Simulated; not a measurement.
Results of a calculation; reference values are marked as such.
Species: Xe3+. Configuration: [Kr] 4d10 5s2 5p3.

Code: a radial shooting solver on a logarithmic mesh with Libxc functionals. Model: scalar-relativistic Kohn-Sham, PBEsol, spin-polarised, spherical densities, point nucleus; open shells are filled with parallel spins first (spin-orbit coupling, left out, can overturn this in heavy ions).

Energy parts (eV):
total: -202504.551
kinetic: 212951.128
electron-nucleus: -488538.386
Hartree: 78049.267
exchange-correlation: -4966.560

Orbitals (lengths in bohr, moments of r in powers of bohr; r(max) is where P^2 peaks):
| orbital | occ. | eigenvalue (eV) | <1/r> | r(max) | <r> |
|---|---|---|---|---|---|
| 1s up | 1 | -34391.00 | 58.09 | 0.01716 | 0.02666 |
| 1s down | 1 | -34390.85 | 58.09 | 0.01716 | 0.02666 |
| 2s up | 1 | -5381.259 | 13.33 | 0.09700 | 0.1146 |
| 2s down | 1 | -5381.185 | 13.33 | 0.09700 | 0.1146 |
| 2p up | 3 | -4832.783 | 12.73 | 0.07781 | 0.1003 |
| 2p down | 3 | -4832.658 | 12.73 | 0.07781 | 0.1003 |
| 3s up | 1 | -1127.408 | 4.789 | 0.2791 | 0.3066 |
| 3s down | 1 | -1127.279 | 4.789 | 0.2791 | 0.3065 |
| 3p up | 3 | -950.2921 | 4.551 | 0.2730 | 0.3045 |
| 3p down | 3 | -950.1461 | 4.551 | 0.2730 | 0.3045 |
| 3d up | 5 | -687.4789 | 4.310 | 0.2259 | 0.2810 |
| 3d down | 5 | -687.3402 | 4.311 | 0.2259 | 0.2809 |
| 4s up | 1 | -230.8710 | 1.953 | 0.6607 | 0.7165 |
| 4s down | 1 | -230.5814 | 1.953 | 0.6609 | 0.7163 |
| 4p up | 3 | -174.7304 | 1.792 | 0.6931 | 0.7646 |
| 4p down | 3 | -174.4201 | 1.793 | 0.6933 | 0.7638 |
| 4d up | 5 | -92.9066 | 1.515 | 0.7478 | 0.8751 |
| 4d down | 5 | -92.4230 | 1.522 | 0.7476 | 0.8701 |
| 5s up | 1 | -51.3918 | 0.7482 | 1.588 | 1.748 |
| 5s down | 1 | -48.6174 | 0.7569 | 1.569 | 1.738 |
| 5p up | 3 | -38.1027 | 0.6464 | 1.798 | 1.998 |
| 5p down | 0 | -35.1790 | 0.6464 | 1.784 | 2.009 |

The highest occupied level is 5p up at -38.103 eV. Spin moment in Bohr magnetons: 3. For comparison, the ionisation energy in NIST's Atomic Spectra Database is 42.2 eV (measured). In exact Kohn-Sham theory the highest level is minus the ionisation energy, but local and semilocal functionals leave it too shallow, through self-interaction and a potential that decays too fast; potentials with the right tail come closer. The density falls to 0.001 e/bohr^3 at r = 3.62 bohr. Summed over all electrons, <r^2> = 36.16 bohr^2, which gives a Langevin (diamagnetic) susceptibility term of -28.6 x 10^-6 cm^3/mol.

Time and hardware: the calculation behind this took 0.22 s (wall time) on one thread (processor not recorded).
